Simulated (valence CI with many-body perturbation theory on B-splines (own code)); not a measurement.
# Ds27+: key properties

Calculated by configuration interaction combined with many-body perturbation theory (CI+MBPT): five valence electrons over a frozen Dirac-Fock core [Xe] 4f14 5d10, a basis of 7 s, 7 p, 7 d, 7 f, 4 g, 2 h functions for each j, with the one-electron correlation potential Σ1, the two-electron term Σ2, the three-electron term Σ3, Breit, model QED; selected CI, second order for the rest, scaled by the run's own slope (own B-spline code, finite nucleus).

The last digits are not significant, and no measured levels were compared; by estimate large intervals hold to a few tenths of a per cent, small ones and those within an open d or f shell to about a per cent. Among the levels kept, up to 960 cm⁻¹ of a level comes from second order outside the variational space, and about a tenth of that is noise between levels of different J, which matters for small intervals. The start configuration was taken from a lighter ion of the sequence.

Levels are named by their leading jj configuration (3d3/2^4 stands for four electrons in 3d with j = 3/2), which in mixed levels can hold well under half, so a name can repeat and another be missing.

Rates and lifetimes use the calculated energies. Strong lines usually hold to 10 to 20 %, long lifetimes can be off by a factor of two.

(1) What is the ground level?

(2) What is the ionisation energy?

(3) Where does the other parity begin?

(4) How well does LS coupling describe the low levels?

Results:

(1) (5f5/2^4 6s) J=7/2, composition 54 % 5f4.6s 6I + 34 % 5f4.6s 4H + 5 % 5f4.6s 2G, g = 0.577.

(2) 710.95 eV.

(3) At (5f5/2^3 6s^2) J=9/2, 9674 cm⁻¹.

(4) Among the lowest 20 levels the leading LS term, summed over configurations, holds 46 % on average. For single configurations the figures are 45 % in LS and 88 % in jj coupling. Terms mix most in the J = 5/2 level at 28931 cm⁻¹, where the leading one holds 23 %.

The run behind this took 23 min of wall time on one thread of Intel Xeon at 2.3 GHz. The host was shared with other jobs.
